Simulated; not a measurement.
Species: Ir IV. Configuration: [Kr] 4d10 4f14 5s2 5p5.5 5d6 5f0.5 (fractional occupations, a model configuration).

Method: Dirac Kohn-Sham, RPBE, spin-unpolarised, spherical densities, point nucleus; open shells are shared between the two j in proportion to 2j + 1; computed with a radial shooting solver on a logarithmic mesh with Libxc functionals.

Energy parts (eV):
part                       energy
total                  -485859.19
kinetic                 553885.23
electron-nucleus      -1216915.78
Hartree                 186647.09
exchange-correlation     -9475.74

Orbitals (lengths in bohr, moments of r in powers of bohr):
| orbital | occ. | eigenvalue (eV) | <r> |
|---|---|---|---|
| 1s1/2 | 2 | -76061.66 | 0.01743 |
| 2s1/2 | 2 | -13326.29 | 0.07294 |
| 2p1/2 | 2 | -12764.50 | 0.06017 |
| 2p3/2 | 4 | -11136.77 | 0.06848 |
| 3s1/2 | 2 | -3145.117 | 0.1899 |
| 3p1/2 | 2 | -2894.001 | 0.1801 |
| 3p3/2 | 4 | -2537.563 | 0.1954 |
| 3d3/2 | 4 | -2119.469 | 0.1705 |
| 3d5/2 | 6 | -2042.457 | 0.1752 |
| 4s1/2 | 2 | -700.2001 | 0.4231 |
| 4p1/2 | 2 | -594.3118 | 0.4266 |
| 4p3/2 | 4 | -510.0377 | 0.4603 |
| 4d3/2 | 4 | -336.7653 | 0.4718 |
| 4d5/2 | 6 | -321.1194 | 0.4830 |
| 4f5/2 | 6 | -100.7271 | 0.5300 |
| 4f7/2 | 8 | -97.6002 | 0.5376 |
| 5s1/2 | 2 | -133.9646 | 0.9734 |
| 5p1/2 | 1.83333 | -100.4772 | 1.054 |
| 5p3/2 | 3.66667 | -86.5470 | 1.146 |
| 5d3/2 | 2.4 | -41.2711 | 1.482 |
| 5d5/2 | 3.6 | -39.7287 | 1.523 |
| 5f5/2 | 0.214286 | -11.3811 | 3.998 |
| 5f7/2 | 0.285714 | -11.3572 | 4.016 |

The highest occupied level is 5f7/2 at -11.357 eV. Summed over all electrons, <r^2> = 44.85 bohr^2, which gives a Langevin (diamagnetic) susceptibility term of -35.5 x 10^-6 cm^3/mol.

The run behind this needed 0.17 s (wall time) on one thread (processor not recorded).
